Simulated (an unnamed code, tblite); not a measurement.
Cost and result up the ladder for `COC1OC(OC2OC(C)c3ccccc32)c2ccccc21` (40 atoms). The state is a singlet with charge 0. Geometry: r2SCAN-D4/def2-SVP.

```xyz
40

C    -2.810   -1.713   -2.432
O    -2.096   -0.503   -2.559
C    -2.578    0.508   -1.732
O    -2.414    0.227   -0.343
C    -1.299    0.930    0.192
O    -0.157    0.116    0.306
C    -0.263   -0.848    1.343
O    -0.119   -0.274    2.622
C     1.227   -0.435    3.106
C     2.006    0.869    2.994
C     1.788   -1.542    2.250
C     2.991   -2.243    2.337
C     3.270   -3.208    1.361
C     2.372   -3.452    0.312
C     1.174   -2.734    0.220
C     0.895   -1.793    1.209
C    -1.018    2.010   -0.813
C    -0.130    3.082   -0.756
C    -0.031    3.915   -1.878
C    -0.789    3.659   -3.030
C    -1.663    2.566   -3.085
C    -1.772    1.757   -1.956
H    -2.394   -2.418   -3.166
H    -3.889   -1.570   -2.643
H    -2.707   -2.139   -1.418
H    -3.671    0.632   -1.889
H    -1.596    1.290    1.194
H    -1.264   -1.315    1.293
H     1.146   -0.740    4.166
H     2.076    1.170    1.937
H     3.026    0.753    3.395
H     1.496    1.664    3.559
H     3.703   -2.052    3.146
H     4.202   -3.779    1.416
H     2.615   -4.205   -0.443
H     0.479   -2.898   -0.609
H     0.475    3.267    0.136
H     0.648    4.772   -1.859
H    -0.691    4.319   -3.897
H    -2.239    2.353   -3.989
```

The unnamed code on 2 threads of AMD EPYC 7R13 on a shared host and a share (18 GiB) of an NVIDIA H100 80GB HBM3; xTB runs through tblite. Times are rough, summed over both states, and most runs start from the orbitals of an earlier one. ωB97M-V/def2-TZVP serves as the yardstick here, not as an exact answer. The other state is a doublet.

The xTB rows come from tblite. Single mean-field runs in def2-TZVP are fitted with def2-universal-jkfit.

Run but left out: PBE-D4/def2-TZVP (charge +1 doublet: an occupied level 0.03 eV above an empty one).

Raw xTB energies of ions are shifted by several eV.

| level | functions | wall time |
| --- | --- | --- |
| GFN2-xTB | 106 | – |
| GFN1-xTB | 124 | – |
| PBE0-D4/def2-TZVP | 790 | 17 s |
| ωB97M-V/def2-TZVP (with forces) | 790 | 66 s |

Problem. Estimate what each level gives for the vertical IE (eV).

Solution. 
```json
{"level": "GFN2-xTB", "vertical IE (eV)": "12.73", "difference from ωB97M-V/def2-TZVP (eV)": "3.90"}
{"level": "GFN1-xTB", "vertical IE (eV)": "13.60", "difference from ωB97M-V/def2-TZVP (eV)": "4.77"}
{"level": "PBE0-D4/def2-TZVP", "vertical IE (eV)": "8.41", "difference from ωB97M-V/def2-TZVP (eV)": "-0.42"}
{"level": "ωB97M-V/def2-TZVP (with forces)", "vertical IE (eV)": "8.83", "difference from ωB97M-V/def2-TZVP (eV)": "0.00"}
```
